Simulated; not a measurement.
Reaction: H2Se (selane, SMILES [SeH2]) → H2Se+ (parent SMILES [SeH2], doublet) + e-
Each species at its own B3LYP-D3(BJ)/def2-TZVP minimum.

Quantity: adiabatic ionisation energy (0 K, harmonic B3LYP-D3(BJ) zero-point energies), in eV. Open shells are spin-unrestricted; no spin-orbit coupling. Cores are frozen in correlated methods (noble-gas shells, and filled d and f shells in the p block). No relativity. CBS(X,Y): correlation extrapolated as X^-3, Hartree-Fock from the larger set (Q,5: extrapolated as (X+1)exp(-9√X)). A bracket is a step between two methods taken in the basis named. The spin of H2Se+ (parent SMILES [SeH2], doublet) was assumed, and the state is the lowest solution found for it.

```json
[
 {"level": "HF/cc-pVDZ", "program": "unnamed code", "adiabatic ionisation energy (eV)": "8.74"},
 {"level": "HF/cc-pVTZ", "program": "unnamed code", "adiabatic ionisation energy (eV)": "8.73"},
 {"level": "MP2/CBS(cc-pVQZ,cc-pV5Z)", "program": "unnamed code", "adiabatic ionisation energy (eV)": "9.89"},
 {"level": "CCSD/CBS(cc-pVTZ,cc-pVQZ)", "program": "unnamed code", "adiabatic ionisation energy (eV)": "9.81"},
 {"level": "CCSDT(Q)/cc-pVTZ", "program": "unnamed code", "adiabatic ionisation energy (eV)": "___"},
 {"level": "CCSD(T)/CBS(cc-pVQZ,cc-pV5Z) + [CCSDT(Q) - CCSD(T)]/cc-pV5Z", "program": "unnamed code", "adiabatic ionisation energy (eV)": "9.88"},
 {"level": "CCSD(T)/CBS(cc-pVQZ,cc-pV5Z) + [CCSDT(Q) - CCSD(T)]/cc-pV5Z + [CCSDTQ - CCSDT(Q)]/cc-pVTZ", "program": "unnamed code", "adiabatic ionisation energy (eV)": "9.88"}
]
```

### Question
Complete the blanks.

### Answer

- CCSDT(Q)/cc-pVTZ, adiabatic ionisation energy (eV): 9.70
